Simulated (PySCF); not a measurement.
These 5 structures share the formula C5H9NO. Level of theory: PBE0-D3(BJ)/def2-SVP geometry optimisation, gas phase in PySCF. Energies are electronic, without zero-point or thermal terms, for one conformer each. No frequencies were run at this level. Point groups hold within 0.08 Å.

Question: Rank from lowest to highest electronic energy at this level (kJ/mol).
A. `[CH2:1]=[CH:2][C:3](=[O:4])[N:5]([CH3:6])[CH3:7]` with C1–C2–C3–O4 5°
B. `[H]/[N:7]=[CH:6]/[O:5][CH2:4][C:2](=[CH2:1])[CH3:3]` with C1–C2–C4–O5 -126°, C2–C4–O5–C6 -179°, C4–O5–C6–N7 0°
C. `[O:1]=[C:2]1[CH2:3][CH2:4][CH2:5][CH2:6][NH:7]1` with O1–C2–C3–C4 161°, C2–C3–C4–C5 47°, C3–C4–C5–C6 -61°, C4–C5–C6–N7 49°
D. `[CH3:1][N:2]([CH3:3])/[CH:4]=[CH:5]/[CH:6]=[O:7]` with C4–C5–C6–O7 0°
E. `[CH3:1][C:2](=[O:3])[N:4]=[C:5]([CH3:6])[CH3:7]` with C1–C2–N4–C5 117°

Answer: C (0.0), E (94.0), A (137.3), D (164.3), B (197.6).

As drawn, the lowest has a C=O bond and a C(=O)–N unit, which the highest lacks; the highest has a C=N bond and a C=C bond outside aromatic rings, which the lowest lacks.

```json
{"SMILES": "O=C1CCCCN1", "E (Eh)": "-325.35421", "E rel (kJ/mol)": "0.0", "dipole (D)": "3.98", "point group": "C1", "A, B, C (MHz)": "4622, 2506, 1738"}
{"SMILES": "CC(=O)N=C(C)C", "E (Eh)": "-325.31840", "E rel (kJ/mol)": "94.0", "dipole (D)": "3.51", "point group": "C1", "A, B, C (MHz)": "4803, 1680, 1516"}
{"SMILES": "C=CC(=O)N(C)C", "E (Eh)": "-325.30191", "E rel (kJ/mol)": "137.3", "dipole (D)": "3.48", "point group": "–", "A, B, C (MHz)": "4828, 1993, 1438"}
{"SMILES": "CN(C)/C=C/C=O", "E (Eh)": "-325.29161", "E rel (kJ/mol)": "164.3", "dipole (D)": "5.56", "point group": "–", "A, B, C (MHz)": "6298, 1351, 1129"}
{"SMILES": "[H]/N=C/OCC(=C)C", "E (Eh)": "-325.27896", "E rel (kJ/mol)": "197.6", "dipole (D)": "1.06", "point group": "C1", "A, B, C (MHz)": "6417, 1412, 1250"}
```

Time and hardware: 5 timed runs behind this (PBE0-D3(BJ)/def2-SVP geometry optimisation; inputs of 16 atoms) took 39 to 83 s of wall time each (median 47 s), on one thread of Intel Xeon 6975P-C (where recorded). Some hosts were shared, so the times are rough.
